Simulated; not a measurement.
Reactions of AlClH₄OSi (`[OH][Al]([SiH3])[Cl]`).

Calculated with an electronic-structure code (gas phase, PBE0-D4/def2-TZVP geometries, no zero-point term in ΔE). CCSD(T)/CBS is the MP2 limit (def2-TZVPP, def2-QZVPP) plus CCSD(T) − MP2 in def2-TZVPP, frozen cores. This one scheme is used for every species. Double bonds are as drawn, so ΔE can hold a change between cis and trans. Elements past krypton have def2 core potentials. For Ge, W outer-core shells are correlated without core-valence functions, which leaves a few kJ/mol of doubt a bond. Scalar relativity is left out up to krypton. Each species was taken in one conformer, which may not be the lowest.

```csv
reaction,CCSD/CBS(def2) (kJ/mol)
`[OH][Al]([SiH3])[Cl]` + `O=C/C=C\O` → `O=[CH][Al]([OH])[SiH3]` + `O/C=C\Cl`,287
`[OH][Al]([SiH3])[Cl]` + `[CH3][GeH2][GeH3]` → `[CH3][Al]([OH])[SiH3]` + `[Cl][GeH2][GeH3]`,90
`[OH][Al]([SiH3])[Cl]` + `C=C(F)CS` → `[OH][Al]([SH])[Cl]` + `C=C(F)C[SiH3]`,-151
`[OH][Al]([SiH3])[Cl]` + CH₃OH → `C[O][Al]([OH])[Cl]` + SiH₄,-121
`[OH][Al]([SiH3])[Cl]` + `B[SiH2]CS` → `B[SiH2]CS[SiH3]` + `[OH][AlH][Cl]`,-44
`[OH][Al]([SiH3])[Cl]` + `CC[Si]O` → `CC[Si]O[SiH3]` + `[OH][AlH][Cl]`,-87
`[OH][Al]([SiH3])[Cl]` + `[O]=[W]([F])([Cl])([Cl])[Cl]` → `[OH][Al]([F])[SiH3]` + `[O]=[W]([Cl])([Cl])([Cl])[Cl]`,-7
`[OH][Al]([SiH3])[Cl]` + `B[SiH2]N=C` → `C=[N][Al]([OH])[SiH3]` + `B[SiH2]Cl`,37
`[OH][Al]([SiH3])[Cl]` + `C[O][Al]([OH])[F]` → `[F][Al]([SiH3])[Cl]` + `C[O][Al]([OH])[OH]`,3
`[OH][Al]([SiH3])[Cl]` + `C[O][Ge]([F])([SH])[Cl]` → `C[O][Al]([OH])[SiH3]` + `[F][Ge]([SH])([Cl])[Cl]`,12
```

(1) Give the CCSD(T)/CBS values in the same order. (Best estimate.)

Largest T1 diagnostic: 0.021, for `[O]=[W]([Cl])([Cl])([Cl])[Cl]`.

Results:

(1) The program gave: 290, 90, -150, -119, -45, -84, -10, 37, 3, 12 kJ/mol.

Wall times of runs on species here (5 to 14 atoms): PBE0-D4/def2-TZVPP single point (30 runs), 0.45 to 9 s each on 2 to 4 threads, plus one NVIDIA H100 GPU for one of the runs; PBE0-D4/def2-TZVP vibrational analysis (27 runs), 9 s to 4 min each on 2 to 4 threads, plus one NVIDIA H100 GPU for one of the runs. They ran on various AMD EPYC, Arm Neoverse and Intel Xeon processors (where recorded). Some hosts and some GPUs were shared, so the times are rough. The program was a development build.
